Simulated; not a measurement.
Values are calculated unless marked as measured or tabulated.
Question: The mean radii <r> (bohr) of the occupied orbitals of an atom or ion are listed with their occupations. Level of theory: scalar-relativistic Kohn-Sham, SCAN, spin-polarised, spherical densities, finite nucleus; meta-GGA in the generalised Kohn-Sham scheme; Fermi nuclear charge, rms radius of each element as measured or else 0.836 A^(1/3) + 0.57 fm (a radial shooting solver on a logarithmic mesh with Libxc functionals).

| orbital | occ. | <r> |
|---|---|---|
| 1s down | 1 | 0.01105 |
| 1s up | 1 | 0.01105 |
| 2s up | 1 | 0.04632 |
| 2s down | 1 | 0.04632 |
| 2p up | 3 | 0.04520 |
| 2p down | 3 | 0.04520 |
| 3s up | 1 | 0.1202 |
| 3s down | 1 | 0.1202 |
| 3p up | 3 | 0.1278 |
| 3p down | 3 | 0.1278 |
| 3d up | 5 | 0.1174 |
| 3d down | 5 | 0.1174 |
| 4s up | 1 | 0.2571 |
| 4s down | 1 | 0.2571 |
| 4p up | 3 | 0.2832 |
| 4p down | 3 | 0.2832 |
| 4d up | 5 | 0.2926 |
| 4d down | 5 | 0.2926 |
| 4f up | 7 | 0.2807 |
| 4f down | 7 | 0.2807 |
| 5s up | 1 | 0.5164 |
| 5s down | 1 | 0.5165 |
| 5p up | 3 | 0.5889 |
| 5p down | 3 | 0.5889 |
| 5d up | 5 | 0.6730 |
| 5d down | 5 | 0.6729 |
| 6s up | 1 | 1.117 |
| 6s down | 1 | 1.114 |
| 6p up | 3 | 1.412 |
| 6p down | 3 | 1.399 |
| 5f up | 7 | 0.8973 |
| 5f down | 7 | 0.8915 |
| 6d up | 2 | 2.052 |
| 7f up | 1 | 9.579 |

Name the element and its charge. Open shells, if any, are filled with parallel spins first.

Answer: Z = 105, dubnium, charge +2: Db2+ in [Rn] 5f14 6d2 7f1. The 1s radius gives Z: for a bare nucleus <r> = (2 gamma + 1)/(2Z) with gamma = sqrt(1 - (Z/c)^2), 0.01088 bohr for Z = 105, and screening makes it slightly larger (0.01105 here). The occupations add up to 103, and the charge is Z minus that.

Cost: the calculation behind this needed 0.35 s on one thread (processor not recorded).
